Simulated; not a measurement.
Stepwise reaction of `CB(C)[SiH3]` with hydrogen chloride, as a gas-phase model of exchange steps in deposition or etching. ΔE in kJ/mol.

Gas-phase electronic energies from the program, PBE0-D4/def2-TZVP geometries. CCSD(T)/CBS is the MP2 limit (def2-TZVPP, def2-QZVPP) plus CCSD(T) − MP2 in def2-TZVPP, frozen cores. This one scheme is used for every species. DFT in def2-TZVPP. B3LYP here is the variant with VWN-RPA as its local correlation; programs differ in this.

```json
{"step": "1", "reaction": "`CB(C)[SiH3]` + HCl → `CB([SiH3])Cl` + CH₄", "PBE-D4": "-102.0", "B3LYP-D4": "-103.3", "ωB97M-V": "-101.3", "CCSD(T)/CBS": "-101.5"}
{"step": "2", "reaction": "`CB([SiH3])Cl` + HCl → `[SiH3]B(Cl)Cl` + CH₄", "PBE-D4": "-88.2", "B3LYP-D4": "-88.0", "ωB97M-V": "-85.9", "CCSD(T)/CBS": "-85.5"}
```

Problem. By hand: ΔE of the 2 steps together at CCSD(T)/CBS.

Solution. (-101.5) + (-85.5) = -187.0 kJ/mol, or -93.5 kJ/mol a step.

In ΔE each step is higher than the one before. All are downhill at CCSD(T)/CBS. PBE-D4 differs from CCSD(T)/CBS by -2.7 to -0.5 kJ/mol a step. Isolated molecules leave out the surface, adducts and barriers. Largest T1 diagnostic: 0.013.

Wall-clock times of runs on species here (2 to 13 atoms): PBE-D4/def2-TZVPP single point (5 runs), 0.25 to 4.9 s each; PBE0-D4/def2-TZVP vibrational analysis (5 runs), 1.5 s to 7.9 min each. They ran on 2 to 4 threads of Arm Neoverse V1 or Arm Neoverse V2 (where recorded). Some hosts were shared, and the program was a development build.
